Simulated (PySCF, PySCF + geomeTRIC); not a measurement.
This sextet lies 0.78 eV below the relaxed quartet at the level B3LYP-D3(BJ)/def2-TZVP // TPSS-D3(BJ)/def2-SVP (PySCF).

Calculation: TPSS-D3(BJ)/def2-SVP (PySCF + geomeTRIC). fastk is a local helper that only speeds up exchange builds. No frequencies were computed at this level.

```python
import json, numpy as np
from pyscf import gto, dft
from fastk import lowrank_exchange
atoms = """
Fe    -0.017453    -0.439302    -0.331788
F      1.631284    -0.061779     0.375122
F     -0.513450     1.144828    -1.109665
F     -1.096122    -0.536587     1.147262
"""
def scf(charge, spin, dm0=None):
    mol = gto.M(atom=atoms, basis='def2-svp', ecp={}, charge=charge, spin=spin, verbose=3, max_memory=5040)
    mf = dft.KS(mol, xc='tpss').density_fit(auxbasis="def2-universal-jkfit")
    mf.disp = 'd3bj'
    mf.grids.level = 3
    mf.conv_tol = 1e-8
    mf.max_cycle = 120
    mf.level_shift = 0.25
    mf.kernel(dm0)
    if not mf.converged:
        mf = mf.newton().run(mf.mo_coeff, mf.mo_occ).undo_soscf()
    return mf
mf = scf(0, 5)
lowrank_exchange(mf)  # same exchange matrices as the stock routine, built faster for response steps
mo, _, stable, _ = mf.stability(return_status=True)
if not stable:
    mf.kernel(mf.make_rdm1(mo, mf.mo_occ))
del mf.get_jk
from pyscf.geomopt.geometric_solver import kernel as optimize
path = []
done, mol = optimize(mf, maxsteps=120, assert_convergence=False, callback=lambda env: path.append((env["energy"], bool(env["g_scanner"].converged))))
res = dict(converged=bool(done and path[-1][1]), energy=path[-1][0], path=[e for e, c in path], xyz=mol.atom_coords(unit="Angstrom").tolist(), nao=mol.nao)
json.dump(res, open("result.json", "w"))
```

Output:

```
converged SCF energy = -1562.95712527864  <S^2> = 8.7542516  2S+1 = 6.001417
<class 'pyscf.df.df_jk.DFUKS'> wavefunction is stable in the internal stability analysis
Geometry optimization cycle 1
converged SCF energy = -1562.95712521054  <S^2> = 8.7542532  2S+1 = 6.0014176
cycle 1: E = -1562.95712521  dE = -1562.96  norm(grad) = 0.0828592
Geometry optimization cycle 2
converged SCF energy = -1562.97369410289  <S^2> = 8.7539655  2S+1 = 6.0013217
cycle 2: E = -1562.9736941  dE = -0.0165689  norm(grad) = 0.0259305
Geometry optimization cycle 3
converged SCF energy = -1562.98090071003  <S^2> = 8.7535234  2S+1 = 6.0011744
cycle 3: E = -1562.98090071  dE = -0.00720661  norm(grad) = 0.011485
Geometry optimization cycle 4
converged SCF energy = -1562.98253271519  <S^2> = 8.7533903  2S+1 = 6.00113
cycle 4: E = -1562.98253272  dE = -0.00163201  norm(grad) = 0.00855599
Geometry optimization cycle 5
converged SCF energy = -1562.98191077106  <S^2> = 8.7534328  2S+1 = 6.0011442
cycle 5: E = -1562.98191077  dE = 0.000621944  norm(grad) = 0.00757848
Geometry optimization cycle 6
converged SCF energy = -1562.98252537733  <S^2> = 8.7533963  2S+1 = 6.001132
cycle 6: E = -1562.98252538  dE = -0.000614606  norm(grad) = 0.00289818
Geometry optimization cycle 7
converged SCF energy = -1562.98264066665  <S^2> = 8.7533891  2S+1 = 6.0011296
cycle 7: E = -1562.98264067  dE = -0.000115289  norm(grad) = 0.00182652
Geometry optimization cycle 8
converged SCF energy = -1562.98268129146  <S^2> = 8.7533875  2S+1 = 6.0011291
cycle 8: E = -1562.98268129  dE = -4.06248e-05  norm(grad) = 0.000698598
Geometry optimization cycle 9
converged SCF energy = -1562.98268411157  <S^2> = 8.7533878  2S+1 = 6.0011292
cycle 9: E = -1562.98268411  dE = -2.82011e-06  norm(grad) = 0.000804637
Geometry optimization cycle 10
converged SCF energy = -1562.98269021932  <S^2> = 8.7533884  2S+1 = 6.0011293
cycle 10: E = -1562.98269022  dE = -6.10775e-06  norm(grad) = 0.000983468
Geometry optimization cycle 11
converged SCF energy = -1562.9826930133  <S^2> = 8.7533883  2S+1 = 6.0011293
cycle 11: E = -1562.98269301  dE = -2.79398e-06  norm(grad) = 0.000860246
Geometry optimization cycle 12
converged SCF energy = -1562.98269633215  <S^2> = 8.7533882  2S+1 = 6.0011293
cycle 12: E = -1562.98269633  dE = -3.31885e-06  norm(grad) = 0.000685988
Geometry optimization cycle 13
converged SCF energy = -1562.98269944044  <S^2> = 8.7533879  2S+1 = 6.0011292
cycle 13: E = -1562.98269944  dE = -3.1083e-06  norm(grad) = 0.000488311
Geometry optimization cycle 14
converged SCF energy = -1562.98270089025  <S^2> = 8.7533875  2S+1 = 6.0011291
cycle 14: E = -1562.98270089  dE = -1.44981e-06  norm(grad) = 0.000411346
Geometry optimization cycle 15
converged SCF energy = -1562.98270089942  <S^2> = 8.7533877  2S+1 = 6.0011291
cycle 15: E = -1562.9827009  dE = -9.16953e-09  norm(grad) = 0.00041116
<class 'geometric.internal.Distance'> : 3
<class 'geometric.internal.Angle'> : 3
<class 'geometric.internal.TranslationX'> : 1
<class 'geometric.internal.TranslationY'> : 1
<class 'geometric.internal.TranslationZ'> : 1
<class 'geometric.internal.RotationA'> : 1
<class 'geometric.internal.RotationB'> : 1
<class 'geometric.internal.RotationC'> : 1
Step    0 : Gradient = 4.143e-02/6.511e-02 (rms/max) Energy = -1562.9571252105
Step    1 : Displace = 9.931e-02/1.684e-01 (rms/max) Trust = 1.000e-01 (=) Grad = 1.297e-02/2.228e-02 (rms/max) E (change) = -1562.9736941029 (-1.657e-02) Quality = 1.495
Step    2 : Displace = 1.407e-01/2.302e-01 (rms/max) Trust = 1.414e-01 (+) Grad = 5.743e-03/6.280e-03 (rms/max) E (change) = -1562.9809007100 (-7.207e-03) Quality = 1.087
Step    3 : Displace = 1.047e-01/1.723e-01 (rms/max) Trust = 2.000e-01 (+) Grad = 4.278e-03/5.106e-03 (rms/max) E (change) = -1562.9825327152 (-1.632e-03) Quality = 1.262
Step    4 : Displace = 7.191e-02/8.508e-02 (rms/max) Trust = 2.828e-01 (+) Grad = 3.789e-03/4.576e-03 (rms/max) E (change) = -1562.9819107711 (+6.219e-04) Quality = -2.697
Step    5 : Displace = 3.265e-02/4.037e-02 (rms/max) Trust = 3.596e-02 (x) Grad = 1.449e-03/1.664e-03 (rms/max) E (change) = -1562.9825253773 (+7.338e-06) Quality = -0.037
Step    6 : Displace = 1.657e-02/1.969e-02 (rms/max) Trust = 1.632e-02 (-) Grad = 9.133e-04/1.187e-03 (rms/max) E (change) = -1562.9826406666 (-1.153e-04) Quality = 0.977
Step    7 : Displace = 1.517e-02/1.834e-02 (rms/max) Trust = 2.309e-02 (+) Grad = 3.493e-04/4.903e-04 (rms/max) E (change) = -1562.9826812915 (-4.062e-05) Quality = 0.906
Step    8 : Displace = 4.285e-03/4.676e-03 (rms/max) Trust = 3.265e-02 (+) Grad = 4.023e-04/4.289e-04 (rms/max) E (change) = -1562.9826841116 (-2.820e-06) Quality = 0.221
Step    9 : Displace = 2.098e-03/2.553e-03 (rms/max) Trust = 2.143e-03 (-) Grad = 4.917e-04/6.485e-04 (rms/max) E (change) = -1562.9826902193 (-6.108e-06) Quality = 0.191
Step   10 : Displace = 1.039e-03/1.202e-03 (rms/max) Trust = 1.049e-03 (-) Grad = 3.774e-04/5.830e-04 (rms/max) E (change) = -1562.9826930133 (-2.794e-06) Quality = 1.004
Step   11 : Displace = 1.528e-03/1.762e-03 (rms/max) Trust = 1.483e-03 (+) Grad = 2.741e-04/4.457e-04 (rms/max) E (change) = -1562.9826963321 (-3.319e-06) Quality = 1.205
Step   12 : Displace = 2.114e-03/2.474e-03 (rms/max) Trust = 2.098e-03 (+) Grad = 1.313e-04/2.175e-04 (rms/max) E (change) = -1562.9826994404 (-3.108e-06) Quality = 1.515
Step   13 : Displace = 1.988e-03/2.333e-03 (rms/max) Trust = 2.967e-03 (+) Grad = 9.680e-06/1.418e-05 (rms/max) E (change) = -1562.9827008903 (-1.450e-06) Quality = 2.328
Step   14 : Displace = 2.260e-05/2.806e-05 (rms/max) Trust = 4.195e-03 (+) Grad = 5.626e-06/7.660e-06 (rms/max) E (change) = -1562.9827008994 (-9.170e-09) Quality = 20.314
Converged! =D
```

Cost: roughly 6 core-minutes.
